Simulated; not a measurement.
Q: Neutral uranium, configuration [Rn] 5f2 6d1 7s2 7p1 (not the ground configuration). Method: Dirac Kohn-Sham, PBEsol, spin-unpolarised, spherical densities, finite nucleus; open shells fill j = l - 1/2 first; Fermi nuclear charge, rms radius 5.8571 fm; computed with a radial shooting solver on a logarithmic mesh with Libxc functionals. Some entries of the table are withheld. Estimate them.

| orbital | occ. | eigenvalue (eV) | r(max) (bohr) |
|---|---|---|---|
| 1s1/2 | 2 | -115614.5 | 0.008134 |
| 2s1/2 | 2 | -21599.94 | 0.04859 |
| 2p1/2 | 2 | -20852.86 | 0.03465 |
| 2p3/2 | 4 | -17028.23 | 0.04358 |
| 3s1/2 | 2 | -5457.346 | 0.1371 |
| 3p1/2 | 2 | -5112.251 | 0.1268 |
| 3p3/2 | 4 | -4231.185 | 0.1446 |
| 3d3/2 | 4 | -3675.418 | 0.1112 |
| 3d5/2 | 6 | -3496.535 | 0.1159 |
| 4s1/2 | 2 | -1394.696 | 0.3052 |
| 4p1/2 | 2 | -1238.251 | (1) |
| 4p3/2 | 4 | -1008.449 | (2) |
| 4d3/2 | 4 | -756.7822 | 0.3232 |
| 4d5/2 | 6 | -714.4944 | 0.3331 |
| 4f5/2 | 6 | -383.7383 | 0.2833 |
| 4f7/2 | 8 | -372.7206 | 0.2877 |
| 5s1/2 | 2 | -314.6951 | 0.6344 |
| 5p1/2 | 2 | (3) | (4) |
| 5p3/2 | 4 | (5) | (6) |
| 5d3/2 | 4 | -109.4208 | (7) |
| 5d5/2 | 6 | -101.2965 | (8) |
| 6s1/2 | 2 | -52.2885 | 1.344 |
| 6p1/2 | 2 | (9) | 1.461 |
| 6p3/2 | 4 | (10) | 1.647 |
| 5f5/2 | 2 | -8.6501 | 1.039 |
| 5f7/2 | 0 | -7.7282 | 1.058 |
| 7s1/2 | 2 | -5.5921 | 3.301 |
| 6d3/2 | 1 | -4.8889 | 2.201 |
| 6d5/2 | 0 | -4.2168 | 2.302 |
| 7p1/2 | 1 | -2.4409 | 4.063 |
| 7p3/2 | 0 | -1.6325 | 4.687 |

A: 
(1) 4p1/2 r(max) (bohr): 0.3010
(2) 4p3/2 r(max) (bohr): 0.3355
(3) 5p1/2 eigenvalue (eV): -253.7532
(4) 5p1/2 r(max) (bohr): 0.6525
(5) 5p3/2 eigenvalue (eV): -199.2167
(6) 5p3/2 r(max) (bohr): 0.7244
(7) 5d3/2 r(max) (bohr): 0.7833
(8) 5d5/2 r(max) (bohr): 0.8069
(9) 6p1/2 eigenvalue (eV): -34.2671
(10) 6p3/2 eigenvalue (eV): -24.8420

Timing: the calculation behind this took 0.26 s on one thread (processor not recorded).
